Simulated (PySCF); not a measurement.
Simulated outer-valence photoelectron spectrum of `FCC=[Se]`. Computed with EOM-IP-CCSD/aug-cc-pVDZ in PySCF, restricted Hartree–Fock reference, 12 core orbitals frozen, non-relativistic, gas phase, PBE0-D3(BJ)/def2-SVP geometry.

Each root has a Gaussian of 0.5 eV full width with its one-hole share as area; cross sections and vibrations are left out, and the highest printed point is 100.

ionisation energy (eV), intensity and a bar:
```
      8.0          2 
      8.2         12 ####
      8.4         39 ############
      8.6         53 ################
      8.8         29 #########
      9.0          7 ##
      9.2          1 
      9.4          0 
      9.6          0 
      9.8          0 
     10.0          0 
     10.2          5 ##
     10.4         25 ########
     10.6         51 ###############
     10.8         43 #############
     11.0         15 ####
     11.2          2 #
     11.4          0 
     11.6          0 
     11.8          0 
     12.0          0 
     12.2          2 #
     12.4         14 ####
     12.6         42 #############
     12.8         52 ###############
     13.0         30 #########
     13.2         31 #########
     13.4         65 ###################
     13.6         86 ##########################
     13.8         66 ####################
     14.0         27 ########
     14.2          5 ##
     14.4          0 
     14.6          0 
     14.8          0 
     15.0          0 
     15.2          0 
     15.4          0 
     15.6          0 
     15.8          1 
     16.0          7 ##
     16.2         29 #########
     16.4         51 ###############
     16.6         37 ###########
     16.8         11 ###
     17.0          5 #
     17.2         25 #######
     17.4         77 #######################
     17.6        100 ##############################
     17.8         54 ################
     18.0         12 ####
     18.2          1
```

Q: Where are the maxima, and how many lines lie under the curve?

A: 6 maxima, at 8.6, 10.7, 12.7, 13.6, 16.4 and 17.6 eV, from 8 lines. At this width some lines have no maximum of their own.

Q: List the lines with their holes.

A: 
| E (eV) | leading hole (HF orbital) | area | Koopmans (eV) |
| --- | --- | --- | --- |
| 8.57 | HOMO | 0.95 | 8.98 |
| 10.66 | HOMO-1 | 0.96 | 10.35 |
| 12.74 | HOMO-2 | 0.95 | 13.77 |
| 13.47 | HOMO-3 | 0.95 | 15.24 |
| 13.74 | HOMO-4 | 0.94 | 15.75 |
| 16.43 | HOMO-5 | 0.92 | 18.48 |
| 17.54 | HOMO-6 | 0.93 | 19.86 |
| 17.58 | HOMO-7 | 0.91 | 19.93 |

The widest gap, 2.69 eV, lies between 13.74 and 16.43 eV. Only orbitals with −ε under 21 eV, eight at most, were ionised, so the high end of the curve may lack lines.

The values belong to the conformer `[F:1][CH2:2][CH:3]=[Se:4]`: F1–C2–C3–Se4 2°.

Time and hardware: the PySCF run behind this (7 atoms in its input) took 2.9 min of wall time on one thread of Arm Neoverse V1, with a peak memory of 1.9 GiB. The host was shared with other jobs.
